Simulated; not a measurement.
Reactions of `[CH3][Ga]([NH2])[CH2]F`.

Calculated with an electronic-structure code (gas phase, PBE0-D4/def2-TZVP geometries, no zero-point term in ΔE). CCSD(T)/CBS is the MP2 limit (def2-TZVPP, def2-QZVPP) plus CCSD(T) − MP2 in def2-TZVPP, frozen cores. This one scheme is used for every species. Functionals use def2-TZVPP. Elements past krypton have def2 core potentials. For Ga, Ge, Sn outer-core shells are correlated without core-valence functions, which leaves a few kJ/mol of doubt a bond. Scalar relativity is left out up to krypton. Each species was taken in one conformer, which may not be the lowest.

```json
{"reaction": "`[CH3][Ga]([NH2])[CH2]F` + H₂S → `[CH3][Ga]([NH2])[SH]` + `CF`", "CCSD(T)/CBS(def2) (kJ/mol)": "?"}
{"reaction": "`[CH3][Ga]([NH2])[CH2]F` + `[SH][SnH2][Cl]` → `C[S][SnH2][Cl]` + `[NH2][GaH][CH2]F`", "CCSD(T)/CBS(def2) (kJ/mol)": "51"}
{"reaction": "`[CH3][Ga]([NH2])[CH2]F` + CH₄ → `[CH3][Ga]([CH3])[NH2]` + `CF`", "CCSD(T)/CBS(def2) (kJ/mol)": "-14"}
{"reaction": "`[CH3][Ga]([NH2])[CH2]F` + H₂ → `[CH3][GaH][CH2]F` + NH₃", "CCSD(T)/CBS(def2) (kJ/mol)": "36"}
{"reaction": "`[CH3][Ga]([NH2])[CH2]F` + CH₃OH → `C[O][Ga]([CH3])[NH2]` + `CF`", "CCSD(T)/CBS(def2) (kJ/mol)": "-87"}
{"reaction": "`[CH3][Ga]([NH2])[CH2]F` + `[AlH2][GeH3]` → `F[CH2][AlH][GeH3]` + `[CH3][GaH][NH2]`", "CCSD(T)/CBS(def2) (kJ/mol)": "?"}
{"reaction": "`[CH3][Ga]([NH2])[CH2]F` + H₂O → `[CH3][Ga]([NH2])[OH]` + `CF`", "CCSD(T)/CBS(def2) (kJ/mol)": "-88"}
{"reaction": "`[CH3][Ga]([NH2])[CH2]F` → `[CH]F` + `[CH3][GaH][NH2]`", "CCSD(T)/CBS(def2) (kJ/mol)": "373"}
```

(1) Fill in the missing values. (Estimate.)

Largest T1 diagnostic: 0.018, for `[CH]F`.

Answers

(1) The program gave: `[CH3][Ga]([NH2])[CH2]F` + H₂S → `[CH3][Ga]([NH2])[SH]` + `CF`: -122.3 kJ/mol; `[CH3][Ga]([NH2])[CH2]F` + `[AlH2][GeH3]` → `F[CH2][AlH][GeH3]` + `[CH3][GaH][NH2]`: -6.3 kJ/mol.

Wall times of runs on species here (2 to 13 atoms): PBE0-D4/def2-TZVPP single point (20 runs), 0.05 to 6 s each on 2 to 4 threads, plus one NVIDIA H100 GPU for one of the runs; PBE0-D4/def2-TZVP vibrational analysis (16 runs), 0.15 s to 5.9 min each on 2 to 4 threads, plus one NVIDIA H100 GPU for 2 of the runs. They ran on various AMD EPYC, Arm Neoverse and Intel Xeon processors (where recorded). Some hosts and some GPUs were shared with other jobs. The program was a development build.
